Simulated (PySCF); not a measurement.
trisilylphosphine (H9PSi3), singlet, geometry from GFN2-xTB; PySCF with MP2/STO-3G.

A correct input:

Here is a job for PySCF.
```python
from pyscf import gto, scf, mp

mol = gto.M(
    atom='''
Si   -0.731504    1.823058   -0.407917
P     0.188212   -0.173504   -0.737277
Si    1.864737   -0.162405    0.722091
Si   -1.275283   -1.529703    0.242275
H     0.236601    2.814525   -0.869990
H    -1.054774    2.071249    1.000379
H    -1.955103    1.860164   -1.204897
H     2.822957    0.836621    0.255715
H     2.443405   -1.503574    0.709543
H     1.428875    0.171890    2.081382
H    -0.684659   -2.865665    0.231555
H    -2.496811   -1.479831   -0.557180
H    -1.574971   -1.136111    1.622375
''',
    basis='sto-3g',
    charge=0,
    spin=0,
    verbose=4,
)

mf = scf.RHF(mol)
mf.kernel()

pt = mp.MP2(mf)
pt.kernel()
print('E(MP2) = %.10f' % pt.e_tot)
mf.analyze()
```

It converges to -1199.16444 Eh.

Edit:
```diff
     charge=0,
-    spin=0,
+    spin=1,
 )
```

Problem. Predict the outcome of the edited job.

Solution. spin was given the multiplicity 2S+1, but PySCF reads 2S. The program stops before any SCF cycle: `RuntimeError: Electron number 66 and spin 1 are not consistent`.

Edit:
```diff
     atom='''
-Si   -0.731504    1.823058   -0.407917
-P     0.188212   -0.173504   -0.737277
-Si    1.864737   -0.162405    0.722091
-Si   -1.275283   -1.529703    0.242275
-H     0.236601    2.814525   -0.869990
-H    -1.054774    2.071249    1.000379
-H    -1.955103    1.860164   -1.204897
-H     2.822957    0.836621    0.255715
-H     2.443405   -1.503574    0.709543
-H     1.428875    0.171890    2.081382
-H    -0.684659   -2.865665    0.231555
-H    -2.496811   -1.479831   -0.557180
-H    -1.574971   -1.136111    1.622375
+Si   -0.73150406    1.82305785   -0.40791737
+P     0.18821174   -0.17350413   -0.73727730
+Si    1.86473710   -0.16240545    0.72209052
+Si   -1.27528289   -1.52970289    0.24227527
+H     0.23660144    2.81452484   -0.86999042
+H    -1.05477390    2.07124934    1.00037921
+H    -1.05477390    2.07124934    1.00037921
+H    -1.95510257    1.86016427   -1.20489688
+H     2.82295740    0.83662120    0.25571496
+H     2.44340496   -1.50357383    0.70954322
+H     1.42887523    0.17189027    2.08138167
+H    -0.68465939   -2.86566528    0.23155487
+H    -2.49681096   -1.47983083   -0.55717985
+H    -1.57497050   -1.13611115    1.62237473
 ''',
```

Problem. What happens when this is run?

Solution. The line of atom 6 was pasted twice. The program stops before any SCF cycle: `RuntimeError: Electron number 67 and spin 0 are not consistent`.

Edit:
```diff
     charge=0,
-    spin=0,
+    spin=2,
 )
-mf = scf.RHF(mol)
+mf = scf.UHF(mol)
 mf.kernel()
```

Problem. Predict the outcome of the edited job.

Solution. The spin was typed as 2, another state of the same parity. The run ends without an error, but with the wrong result: -1198.86002 Eh against -1199.16444 Eh for the correct input (191.0 kcal/mol). Signs: electrons (alpha, beta) 34, 32 in place of 33, 33; <S^2> 2.01 in place of 0.00; MP2 correlation energy -0.1526 Eh in place of -0.1628 Eh.

Edit:
```diff
-pt = mp.MP2(mf)
+pt = mp.MP2(mf, frozen=34)
 pt.kernel()
```

Problem. What does the program do after this edit?

Solution. frozen counts orbitals, not electrons, and 34 is more than the 33 occupied orbitals. The SCF converges, then the MP2 step stops with an error: `AssertionError`.

Edit:
```diff
     atom='''
-Si   -0.731504    1.823058   -0.407917
-P     0.188212   -0.173504   -0.737277
-Si    1.864737   -0.162405    0.722091
-Si   -1.275283   -1.529703    0.242275
-H     0.236601    2.814525   -0.869990
-H    -1.054774    2.071249    1.000379
-H    -1.955103    1.860164   -1.204897
-H     2.822957    0.836621    0.255715
-H     2.443405   -1.503574    0.709543
-H     1.428875    0.171890    2.081382
-H    -0.684659   -2.865665    0.231555
-H    -2.496811   -1.479831   -0.557180
-H    -1.574971   -1.136111    1.622375
+Si   -0.73150406    1.82305785   -0.40791737
+P     0.18821174   -0.17350413   -0.73727730
+Si    1.86473710   -0.16240545    0.72209052
+Si   -1.27528289   -1.52970289    0.24227527
+H     0.23660144    2.81452484   -0.86999042
+H    -1.05477390    2.07124934
+H    -1.95510257    1.86016427   -1.20489688
+H     2.82295740    0.83662120    0.25571496
+H     2.44340496   -1.50357383    0.70954322
+H     1.42887523    0.17189027    2.08138167
+H    -0.68465939   -2.86566528    0.23155487
+H    -2.49681096   -1.47983083   -0.55717985
+H    -1.57497050   -1.13611115    1.62237473
 ''',
```

Problem. What does the program do after this edit?

Solution. The z coordinate of atom 6 was lost. The program stops before any SCF cycle: `ValueError: Coordinates error in H    -1.05477390    2.07124934`.
